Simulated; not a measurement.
A geometry relaxed with B3LYP-D3(BJ)/def2-TZVP, charge 0, multiplicity 3:

```xyz
5

N     -0.7128     0.1235    -0.1948
Ge     0.9459    -0.3445     0.6203
F      2.3098     0.1202    -0.4077
H     -1.2980    -0.6871    -0.3788
H     -1.2449     0.7879     0.3608
```

Task: Write the SMILES and the bond lengths and angles.

Result: `[NH2][Ge][F]`
Bonds (Å): N1–Ge2 1.906, N1–H4 1.016, N1–H5 1.016, Ge2–F3 1.770. Bond angles (°): Ge2–N1–H4 112.5, Ge2–N1–H5 112.5, H4–N1–H5 108.6, N1–Ge2–F3 111.0.
